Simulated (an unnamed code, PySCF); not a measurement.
The same groups moved round the core (silole methyl+methyl+methyl+methyl). Isolated molecules, 0 K electronic values unless said otherwise. Strings in code marks are SMILES.

Quantity: electronic energy of isomers of C8H14Si relative to `CC1=C[Si](C)(C)C=C1C`, in kJ/mol. The restricted reference of `CC1=C(C)[Si](C)(C)C=C1`, `CC1=CC=C(C)[Si]1(C)C`, `CC1=C[Si](C)(C)C(C)=C1` and `CC1=C[Si](C)(C)C=C1C` is unstable towards unrestricted orbitals.

Level 1: ωB97X-D3(BJ)/def2-TZVP // B3LYP-D3(BJ)/def2-SVP (PySCF)
Level 2: M06-2X/6-31G* // B3LYP-D3(BJ)/def2-SVP (PySCF)
Level 3: PBE/6-31G* // B3LYP-D3(BJ)/def2-SVP (PySCF)
Level 4: HF/cc-pVDZ // B3LYP-D3(BJ)/def2-SVP (unnamed code)

| species | level 1 | level 2 | level 3 | level 4 |
|---|---|---|---|---|
| `CC1=C[Si](C)(C)C(C)=C1` | 2.91 | 4.07 | 0.40 | 0.50 |
| `CC1=CC=C(C)[Si]1(C)C` | 10.41 | 10.98 | ? | ? |
| `CC1=C(C)[Si](C)(C)C=C1` | 8.61 | ? | 6.37 | 10.53 |

**Question.** What belongs in the gaps?

**Answer.** 
- `CC1=CC=C(C)[Si]1(C)C`, level 3: 5.36
- `CC1=CC=C(C)[Si]1(C)C`, level 4: 9.68
- `CC1=C(C)[Si](C)(C)C=C1`, level 2: 9.02
